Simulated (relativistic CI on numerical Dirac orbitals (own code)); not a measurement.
## Line list: Forbidden lines, Hs35+

These numbers are calculated, not measured: Dirac-Coulomb-Breit CI, KLI orbitals optimised for each configuration, model QED (radiative potential, 1s self-energy scaled to tabulated hydrogen-like ionisation energies), unscaled Slater integrals (own radial code, finite nucleus).

Configuration list (outside the closed core [Kr] 4d10 4f14): 5s2 5p6 5d5, 5s2 5p6 5d4 5f, 5s2 5p5 5d6, 5s2 5p6 5d3 5f 6s, 5s2 5p6 5d4 6p, 5s2 5p6 5d3 6s 6p, 5s2 5p6 5d3 6s2, 5s2 5p6 5d2 5f 6s2, 5s2 5p6 5d2 6s2 6p, 5p6 5d7, 5p5 5d8. Double excitations out of closed p, d and f shells are left out; levels of such configurations are missing from the list, as are those of other unlisted configurations, and high levels can miss mixing partners.

```tsv
λ vac (Å)	Lower	Upper	Type	A (s⁻¹)	log gf
346.04	5s2 5p6 5d5 6S_5/2 [2]	5s2 5p6 5d5 4P_3/2 [17]	M1	1.55e+05	-4.95
350.77	5s2 5p6 5d5 4G_7/2 [3]	5s2 5p6 5d5 4F_5/2 [21]	M1	1.29e+05	-4.85
355.48	5s2 5p6 5d5 4D_3/2 [4]	5s2 5p6 5d5 4F_5/2 [21]	M1	6.14e+04	-5.16
361.57	5s2 5p6 5d5 4G_7/2 [3]	5s2 5p6 5d5 2H_9/2 [19]	M1	5.72e+04	-4.95
370.71	5s2 5p6 5d5 2H_11/2 [5]	5s2 5p6 5d5 2H_9/2 [19]	M1	6.82e+04	-4.85
375.00	5s2 5p6 5d5 6S_5/2 [2]	5s2 5p6 5d5 4D_7/2 [12]	M1	8.61e+04	-4.84
379.09	5s2 5p6 5d5 2G_9/2 [6]	5s2 5p6 5d5 2G_7/2 [20]	M1	6.36e+04	-4.96
383.33	5s2 5p6 5d5 4G_7/2 [3]	5s2 5p6 5d5 2F_5/2 [18]	M1	1.06e+05	-4.85
386.32	5s2 5p6 5d5 2D_5/2 [7]	5s2 5p6 5d5 2D_3/2 [22]	M1	8.52e+04	-5.12
388.89	5s2 5p6 5d5 2G_9/2 [6]	5s2 5p6 5d5 2H_9/2 [19]	M1	2.09e+05	-4.32
388.95	5s2 5p6 5d5 4D_3/2 [4]	5s2 5p6 5d5 2F_5/2 [18]	M1	4.61e+04	-5.20
394.08	5s2 5p6 5d5 4D_3/2 [4]	5s2 5p6 5d5 4P_3/2 [17]	M1	2.77e+05	-4.59
401.47	5s2 5p6 5d5 2D_5/2 [1]	5s2 5p6 5d5 4D_3/2 [4]	M1	3.02e+05	-4.53
401.80	5s2 5p6 5d5 2H_11/2 [5]	5s2 5p6 5d5 2I_13/2 [16]	M1	4.63e+04	-4.80
401.81	5s2 5p6 5d5 4D_3/2 [4]	5s2 5p6 5d5 4D_1/2 [15]	M1	2.87e+05	-4.86
407.65	5s2 5p6 5d5 2D_5/2 [1]	5s2 5p6 5d5 4G_7/2 [3]	M1	1.42e+05	-4.55
407.87	5s2 5p6 5d5 2F_7/2 [9]	5s2 5p6 5d5 4F_5/2 [21]	M1	1.16e+05	-4.76
410.92	5s2 5p6 5d5 4G_7/2 [3]	5s2 5p6 5d5 4G_9/2 [14]	M1	1.21e+05	-4.51
413.57	5s2 5p6 5d5 6S_5/2 [2]	5s2 5p6 5d5 6S_5/2 [11]	M1	5.49e+05	-4.07
422.77	5s2 5p6 5d5 2H_11/2 [5]	5s2 5p6 5d5 4G_9/2 [14]	M1	7.73e+04	-4.68
425.14	5s2 5p6 5d5 4G_7/2 [3]	5s2 5p6 5d5 4D_7/2 [12]	M1	1.25e+05	-4.57
430.23	5s2 5p6 5d5 2H_11/2 [5]	5s2 5p6 5d5 4G_11/2 [13]	M1	1.98e+05	-4.18
431.19	5s2 5p6 5d5 2D_5/2 [7]	5s2 5p6 5d5 2F_5/2 [18]	M1	1.16e+05	-4.71
437.50	5s2 5p6 5d5 2D_5/2 [7]	5s2 5p6 5d5 4P_3/2 [17]	M1	9.90e+04	-4.94
454.91	5s2 5p6 5d5 2G_9/2 [6]	5s2 5p6 5d5 4G_11/2 [13]	M1	3.38e+04	-4.90
463.43	5s2 5p6 5d5 2G_9/2 [6]	5s2 5p6 5d5 4D_7/2 [12]	M1	7.83e+04	-4.70
467.60	5s2 5p6 5d5 2D_5/2 [1]	5s2 5p6 5d5 6S_5/2 [2]	M1	3.04e+05	-4.22
475.42	5s2 5p6 5d5 4G_7/2 [3]	5s2 5p6 5d5 6S_5/2 [11]	M1	3.90e+04	-5.10
484.84	5s2 5p6 5d5 2D_5/2 [7]	5s2 5p6 5d5 4D_7/2 [12]	M1	5.42e+04	-4.82
500.74	5s2 5p6 5d5 2D_3/2 [10]	5s2 5p6 5d5 4F_5/2 [21]	M1	7.82e+04	-4.75
```

Terms are leading LS components. Brackets give the number of a level in order of energy, since labels repeat. The list gives strong lines, with weight on those to low levels, among the lowest 200 of 1569 levels, so that lines to higher ones, which can be the strongest, are missing. Levels whose partners in the same complex of configurations lie outside the list can be far off, and so can their lines. Rates are taken at the computed energies, electric ones in the length gauge.

At this charge energies of transitions that change n are usually good to better than 1 %, and those within a shell (Δn = 0) to a few per cent. Terms inside the open d or f shell come out 10 to 20 % too wide with unscaled integrals.

LS names give the leading component of a level, which can be under half, so a name can repeat, a term be missing and a line seem to break the LS rules.

Timing: the calculation behind this needed 1 s of wall time on one thread of Intel Xeon 6975P-C (Granite Rapids). The host was shared, so the time is rough.
